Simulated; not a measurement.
Results at the PBE0-D4/def2-TZVP geometry: HOMO–LUMO gap (PBE0/def2-TZVPP) 6.73 eV; HOMO energy (PBE/def2-TZVPP) -6.39 eV; size of the dipole moment (B3LYP/def2-TZVPP) 1.02 D.

Which molecule gave them?
A. `[SiH3]O[AsH2]`
B. `B1[SiH2]C[SiH2]1`
C. `BN1[SiH2][SiH]1Cl`
D. `CCCBN`

A. The others give `B1[SiH2]C[SiH2]1`: 4.29, -6.02, 0.50; `BN1[SiH2][SiH]1Cl`: 6.30, -6.44, 1.67; `CCCBN`: 8.64, -6.68, 1.66.

B3LYP here is the variant with VWN-RPA as its local correlation; programs differ in this.

Wall times of runs on species here: PBE0-D4/def2-TZVP vibrational analysis (3 runs), 2.1 to 2.9 min each. They ran on 2 to 4 threads of Arm Neoverse V1 or Arm Neoverse V2. Shared hosts; development build.
